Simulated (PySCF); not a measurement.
Estimate the missing entries of this data sheet.

Species: C₅H₉BO₂S.
Numbering: `[CH3:1][C:2](=[S:3])[C@@H:4]1[CH2:5][CH2:6][O:7][BH:8][O:9]1` (hydrogens: H10, H11, H12 on C1; H13 on C4; H14, H15 on C5; H16, H17 on C6; H18 on B8)

```json
{"property": "point group", "level": "PBE0-D3(BJ)/def2-SVP", "value": "C1"}
{"property": "rotational constants A, B, C", "level": "PBE0-D3(BJ)/def2-SVP", "value": "?"}
{"property": "dipole moment", "level": "CAM-B3LYP/def2-SVPD", "value": "1.05 D"}
{"property": "HOMO energy", "level": "CAM-B3LYP/def2-SVPD", "value": "-7.98 eV"}
{"property": "LUMO energy", "level": "CAM-B3LYP/def2-SVPD", "value": "-1.13 eV"}
{"property": "lowest singlet excitation", "level": "TDDFT CAM-B3LYP/def2-SVPD", "value": "2.60 eV (477 nm, f = 0.000)"}
{"property": "strongest line among the 10 lowest singlet transitions", "level": "TDDFT CAM-B3LYP/def2-SVPD", "value": "S2 at 5.45 eV (228 nm, f = 0.221)"}
{"property": "lowest triplet excitation (Tamm–Dancoff)", "level": "TDA CAM-B3LYP/def2-SVPD", "value": "?"}
{"property": "static isotropic polarisability", "level": "CAM-B3LYP/def2-SVPD", "value": "98.1 au"}
{"property": "vertical ionisation energy", "level": "ΔSCF CAM-B3LYP/def2-SVPD", "value": "?"}
{"property": "vertical electron affinity", "level": "ΔSCF CAM-B3LYP/def2-SVPD", "value": "0.54 eV"}
{"property": "electronic spatial extent ⟨r²⟩ about the centre of nuclear charge", "level": "CAM-B3LYP/def2-SVPD", "value": "1531 bohr²"}
{"property": "13C chemical shifts (computed TMS as zero) by class", "level": "GIAO PBE/pcSseg-1", "value": "272.7 (C2), 88.9 (C4), 66.1 (C6), 42.3 (C1), 41.5 (C5) ppm"}
{"property": "1H chemical shifts (computed TMS as zero) by class", "level": "GIAO PBE/pcSseg-1", "value": "?"}
{"property": "isotropic shieldings of nuclei other than C and H, by class", "level": "GIAO PBE/pcSseg-1", "value": "?"}
```

Electronic properties: PySCF, gas phase, density fitting. The structure is a single PBE0-D3(BJ)/def2-SVP conformer in the gas phase; no vibrational or solvent corrections. NMR classes are plain means over equivalent atoms (diastereotopic ones count apart unless rotation or inversion swaps them), as if these changed places fast; in this geometry the members of some classes differ.

Problem. The isotropic shieldings of nuclei other than C and H, by class?

Solution. 73 (B8), 158 (O9), 186 (O7), -426 (S3) ppm.

Problem. The lowest triplet excitation (Tamm–Dancoff)?

Solution. 2.16 eV.

Problem. What are the 1H chemical shifts (computed TMS as zero) by class?

Solution. 4.85 (H13), 4.36 (H18), 4.24 (H17), 4.11 (H16), 3.18 (H10/H11/H12), 2.23 (H15), 1.64 (H14) ppm.

Problem. What is the vertical ionisation energy?

Solution. 8.74 eV.

Problem. What are the rotational constants A, B, C?

Solution. 2.905, 0.893, 0.731 GHz.

The 10 singlets span 2.60 to 7.28 eV, and their oscillator strengths add up to 0.37. The rotational constants make it an asymmetric top with κ = (2B − A − C)/(A − C) = -0.85, nearer the prolate limit (−1). With B = h/(8π²I), that is 505.379 GHz u Å² over I, the principal moments of inertia are 174.0, 566.0 and 691.0 u Å² (most abundant isotopes). 1 of the 10 computed singlets lies in the visible range (750 to 380 nm, 1.65 to 3.26 eV), with an oscillator strength of 0.000. The principal polarisabilities are 75.1, 98.6 and 120.6 au; their mean is the isotropic value. The polarisability is 14.54 Å³ as a volume (1 au = 0.148185 Å³), or 1.29 au for each of the 76 electrons.

Wall time of the runs with 18 atoms in the input: PBE/pcSseg-1 NMR shielding, 82 s; PBE0-D3(BJ)/def2-SVP geometry optimisation, 5.8 min; TDDFT CAM-B3LYP/def2-SVPD, 6.8 min. They ran on one thread of Arm Neoverse N1. The times give a sense of scale, and aren't a controlled comparison. The hosts were shared with other jobs.
